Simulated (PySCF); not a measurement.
# Radial density of Fm⁵⁵⁺ (fermium, charge +55)

UHF, [Kr] 4d9, 2D determinant. Calculation: PySCF 2.14, in an even-tempered Gaussian basis (18 s from 7.7 bohr⁻², ratio 2.5; 14 p from 10 bohr⁻², ratio 2.5; 8 d from 10 bohr⁻², ratio 2.5; 4 f from 49 bohr⁻², ratio 2.7; 3 g from 73 bohr⁻², ratio 2.7); the spin-free X2C one-electron Hamiltonian (Gaussian nucleus).

```csv
r (bohr),4πr²ρ (e/bohr),4πr²(ρα − ρβ)
0.0123,132.9,0.0045
0.0206,146.0,0.0505
0.0347,201.6,0.3820
0.0584,162.2,1.5227
0.0982,187.8,1.5090
0.165,95.41,0.3980
0.278,88.30,4.7714
0.467,10.11,0.6275
0.786,0.02923,0.0023
```

Densities and radii are taken from the X2C orbitals without a picture-change correction, which distorts them close to the nucleus.

Spin-orbit coupling, absent here, splits the open shell strongly.
